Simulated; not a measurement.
Values are calculated unless marked as measured or tabulated.
Initial-state core-level shifts of the curium ion Cm2+ when its valence configuration changes from [Rn] 5f8. Code: a radial shooting solver on a logarithmic mesh with Libxc functionals. Model: scalar-relativistic Kohn-Sham, PBE, spin-polarised, spherical densities, point nucleus; open shells are filled with parallel spins first (spin-orbit coupling, left out, can overturn this in heavy ions). Shifts are changes of the shell-averaged eigenvalues in eV (positive: less bound).

valence,2p,4f,5s,5d
5f7 6d1,-4.778,-5.100,-5.001,-4.648
5f7 7p1,-7.945,-8.216,-8.122,-7.805
5f7 7s1,-6.467,-6.744,-6.647,-6.326
5f7.5 7s0.5,-3.126,-3.260,-3.222,-3.075
5f6.5 7s0.5 7p1,-11.646,-12.065,-11.891,-11.375
5f5 7s1 7p2,-25.059,-25.937,-25.389,-24.115
5f6 7s2,-14.134,-14.698,-14.431,-13.708
5f6.5 7p1.5,-12.367,-12.784,-12.611,-12.096
5f7.5 7p0.5,-3.871,-4.002,-3.965,-3.822

Timing: 10 timed runs behind this took 0.47 to 0.5 s of wall time each (median 0.49 s), on one thread (processor not recorded).
